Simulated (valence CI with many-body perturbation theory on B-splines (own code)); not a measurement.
**Questions on Bk⁶⁴⁺**

Computed by configuration interaction combined with many-body perturbation theory (CI+MBPT): five valence electrons over a frozen Dirac-Fock core [Ar] 3d10, a basis of 9 s, 9 p, 8 d, 6 f, 3 g, 1 h functions for each j, with the one-electron correlation potential Σ1, the two-electron term Σ2, the three-electron term Σ3, Breit, model QED; selected CI, second order for the rest, scaled by the run's own slope (own B-spline code, finite nucleus).

No measured spectrum was set against this ion. As an estimate, large intervals hold to a few tenths of a per cent, small ones and those within an open d or f shell to about a per cent. Among the levels kept, up to 620 cm⁻¹ of a level comes from second order outside the variational space, and about a tenth of that is noise between levels of different J, which matters for small intervals.

Levels are named by their leading jj configuration (3d3/2^4 stands for four electrons in 3d with j = 3/2), which in mixed levels can hold well under half, so a name can repeat and another be missing.

Rates and lifetimes use the calculated energies. Strong lines usually hold to 10 to 20 %, long lifetimes can be off by a factor of two.

Task: What is the ground level?

Result: (4s^2 4p1/2^2 4p3/2) J=3/2, composition 49 % 4s2 4p3 2P° + 27 % 4s2 4p3 2D° + 24 % 4s2 4p3 4S°, g = 1.335.

Task: What is the ionisation energy?

Result: 4446.8 eV; NIST lists 4445 ± 24 eV (theoretical).

Task: What are the static dipole polarisabilities of the lowest levels?

Result: (4s^2 4p1/2^2 4p3/2) J=3/2 0.00739 (tensor 0.00036) bohr³, of which the core gives 0.000539.

Task: Among levels below 860.69 eV, which E1 lines absorb most strongly from the ground level?

Result: to (4s^2 4p1/2 4p3/2 4d3/2) J=5/2 at 1.843 nm, f = 0.835; to (4s^2 4p1/2 4p3/2 4d3/2) J=3/2 at 1.834 nm, f = 0.789; to (4s 4p1/2^2 4p3/2^2) J=3/2 at 2.085 nm, f = 0.334.

Task: Where does the other parity begin?

Result: At (4s^2 4p1/2^2 4d3/2) J=3/2, 239.20 eV.

Cost: the run behind this needed 71 s of wall time on one thread of Arm Neoverse V1. The host was shared, so the time is rough.
